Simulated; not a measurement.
Reaction (formal exchange of groups at the Sn–Si bond): `[CH3][SnH2][SiH3]` + `C=C(F)NC` → `C=[C](F)[SnH2][CH3]` + `CN[SiH3]`

Program: an electronic-structure code. Geometries: PBE0-D4/def2-TZVP. ΔE: electronic, gas phase. CCSD(T)/CBS adds triple-zeta CCSD(T) − MP2 to the extrapolated MP2 energy (def2 sets, frozen cores). Functionals use def2-TZVPP. Elements past krypton have def2 core potentials. For Sn outer-core shells are correlated without core-valence functions, which leaves a few kJ/mol of doubt a bond. One conformer a species, not always the lowest.

`[CH3][SnH2][SiH3]`:

```xyz
11

C    -0.178    1.662   -0.990
Sn    0.062    0.498    0.795
Si    0.116   -2.008    0.251
H    -0.202    2.723   -0.739
H     0.654    1.476   -1.669
H    -1.110    1.393   -1.487
H     1.514    0.963    1.574
H    -1.232    0.841    1.864
H     1.243   -2.310   -0.672
H     0.285   -2.821    1.485
H    -1.152   -2.417   -0.412
```

`C=C(F)NC`:

Cartesian coordinates in Å:
```
C -0.650 -0.250 1.851
C -0.627 0.069 0.561
F -1.389 1.073 0.107
N 0.054 -0.538 -0.462
C 0.714 0.280 -1.462
H 0.003 -1.018 2.236
H -1.347 0.235 2.517
H 0.608 -1.312 -0.131
H 1.095 -0.370 -2.250
H 1.546 0.870 -1.057
H -0.007 0.962 -1.910
```

`C=[C](F)[SnH2][CH3]`:

```xyz
12

C    -1.281    1.611    0.225
C    -0.049    1.531   -0.251
F     0.557    2.657   -0.690
Sn    1.130   -0.257   -0.408
C    -0.059   -1.858    0.356
H    -1.813    2.556    0.272
H    -1.780    0.719    0.580
H     1.532   -0.501   -2.050
H     2.560   -0.046    0.502
H    -0.318   -1.664    1.397
H     0.495   -2.795    0.299
H    -0.974   -1.954   -0.230
```

`CN[SiH3]`:

Z-matrix (Å, degrees):
```
C
N 1 1.447
H 1 1.093 2 109.5
H 1 1.094 2 110.9 3 -117.8
H 1 1.098 2 113.8 3 120.2
Si 2 1.716 1 123.0 3 -36.9
H 2 1.007 1 113.6 3 170.5
H 6 1.486 2 107.4 1 175.3
H 6 1.488 2 108.6 1 55.3
H 6 1.496 2 115.3 1 -64.3
```

| level | ΔE (kJ/mol) | difference from CCSD(T)/CBS |
| --- | --- | --- |
| PBE-D4 | 8.1 | 27.2 |
| r2SCAN-D4 | 1.7 | 20.8 |
| PBE0-D4 | 7.1 | 26.2 |
| ωB97M-V | -12.5 | 6.6 |
| PBE | 9.5 | 28.6 |
| HF/def2-TZVPP | -15.8 | 3.3 |
| MP2/def2-QZVPP | -21.3 | -2.2 |
| HF/CBS(def2) | -18.0 | 1.1 |
| MP2/CBS(def2) | -21.4 | -2.3 |
| CCSD/CBS(def2) | -19.2 | -0.1 |
| CCSD(T)/CBS | -19.1 | 0 |

Largest T1 diagnostic among the species: 0.013.

CCSD(T)/CBS has its own doubt, a few kJ/mol and more with outer-core shells, so smaller differences from it don't rank the levels.

Wall times of runs on species here (10 to 12 atoms): PBE-D4/def2-TZVPP single point (4 runs), 2.1 to 5 s each; r2SCAN-D4/def2-TZVPP single point (4 runs), 3.8 to 7.5 s each; B97M-V/def2-TZVPP single point (3 runs), 7.5 to 11 s each; MP2/def2-QZVPP single point (4 runs), 18 to 55 s each; PBE0-D4/def2-TZVP relaxation (4 runs), 16 to 69 s each; CCSD(T)/def2-TZVPP single point (4 runs), 53 s to 9.9 min each. They ran on 2 to 4 threads of AMD EPYC (where recorded). Some hosts were shared, so the times are rough. The program was a development build.
